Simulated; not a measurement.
Isolated molecules relaxed with PBE0-D4/def2-TZVP; ΔE leaves out vibrations. CCSD(T)/CBS is the MP2 limit (def2-TZVPP, def2-QZVPP) plus CCSD(T) − MP2 in def2-TZVPP, frozen cores. DFT in def2-TZVPP. def2 core potentials past Kr. For Te outer-core shells are correlated without core-valence functions, which leaves a few kJ/mol of doubt a bond. One conformer a species, not always the lowest.

`CC(C)[TeH]` + `N=C(O)Cl` → `COC(=N)Cl` + `CC[TeH]`  (substitution at a C–C bond)

`CC(C)[TeH]`:

```xyz
12

C    -0.754    0.230    1.239
C     0.032    0.398   -0.047
C     0.968   -0.762   -0.311
Te   -1.399    0.656   -1.659
H    -1.406    1.084    1.438
H    -1.372   -0.672    1.211
H    -0.066    0.132    2.084
H     0.588    1.337   -0.019
H     0.416   -1.701   -0.392
H     1.537   -0.627   -1.232
H     1.682   -0.858    0.515
H    -0.227    0.782   -2.826
```

`N=C(O)Cl`:

Z-matrix (Å, degrees):
```
C
O 1 1.330
Cl 1 1.737 2 109.8
N 1 1.250 2 123.7 3 -180.0
H 2 0.968 1 106.1 3 180.0
H 4 1.012 1 113.2 2 -179.9
```

`COC(=N)Cl`:

```xyz
9

C    -0.713   -0.472   -0.807
O     0.330    0.482   -0.709
C     0.845    0.668    0.511
N     0.567    0.140    1.612
Cl    2.089    1.859    0.410
H    -1.002   -0.489   -1.855
H    -1.571   -0.179   -0.196
H    -0.365   -1.465   -0.508
H    -0.181   -0.544    1.542
```

`CC[TeH]`:

Cartesian coordinates in Å:
```
C -0.258 -0.508 1.028
C -0.236 -0.031 -0.409
Te 1.473 1.244 -0.735
H 0.639 -1.082 1.276
H -1.122 -1.156 1.200
H -0.327 0.327 1.729
H -1.123 0.552 -0.652
H -0.154 -0.863 -1.107
H 1.110 1.517 -2.330
```

```json
{"level": "r2SCAN0-D4", "ΔE (kJ/mol)": "67.0"}
{"level": "PBE-QIDH", "ΔE (kJ/mol)": "68.4"}
{"level": "r2SCAN0", "ΔE (kJ/mol)": "66.3"}
{"level": "CAM-B3LYP", "ΔE (kJ/mol)": "57.4"}
{"level": "LC-ωPBE", "ΔE (kJ/mol)": "63.0"}
{"level": "HF/def2-SVP", "ΔE (kJ/mol)": "55.0"}
{"level": "HF/CBS(def2)", "ΔE (kJ/mol)": "52.1"}
{"level": "CCSD/CBS(def2)", "ΔE (kJ/mol)": "67.1"}
```

(1) What does CCSD(T)/CBS give? (An estimate is asked.)

(2) What do rigid-rotor, harmonic-oscillator terms from PBE0-D4/def2-TZVP frequencies (298.15 K, 1 bar) make of the CCSD(T)/CBS value? (Best estimate.)

Largest T1 diagnostic among the species: 0.013.

Results:

(1) Computed: +68.3 kJ/mol. The listed levels differ from it by -1.3, 0.1, -2.0, -10.9, -5.3, -13.3, -16.2, -1.2 kJ/mol.

(2) The program gave: ΔZPE = -0.9 kJ/mol, ΔH = +67.9 kJ/mol, ΔS = 6 J/(mol·K), ΔG = +66.1 kJ/mol.

In def2-TZVPP, CCSD(T) changes the Hartree–Fock value by +13.2 kJ/mol (the triples alone add +1.2 kJ/mol) and MP2 changes it by +20.2 kJ/mol. The D4 term adds +4.4 kJ/mol with B3LYP and +2.3 kJ/mol with PBE0; it sums over pairs of atoms, weighted by their polarisabilities, and B3LYP, whose exchange is more repulsive, gets the larger term.

B3LYP here is the variant with VWN-RPA as its local correlation; programs differ in this.

CCSD(T)/CBS has its own doubt, a few kJ/mol and more with outer-core shells, so smaller differences from it don't rank the levels.

Wall times of runs on species here (6 to 12 atoms): PBE0-D4/def2-TZVPP single point (4 runs), 2 to 6.5 s each on 2 to 4 threads; LC-wPBE/def2-TZVPP single point (2 runs), 1.8 to 5.5 s each on 2 threads; CCSD(T)/def2-SVP single point (4 runs), 1.4 to 9 s each on 2 to 4 threads; PBE0-D4/def2-TZVP relaxation (4 runs), 19 to 38 s each on 2 to 4 threads; PBE0-D4/def2-TZVP vibrational analysis (4 runs), 58 s to 3.1 min each on 2 to 4 threads; CCSD(T)/def2-TZVPP single point (4 runs), 30 s to 4.6 min each on 2 to 4 threads. The processor was Arm Neoverse V1 (where recorded). Some hosts were shared, and the program was a development build.
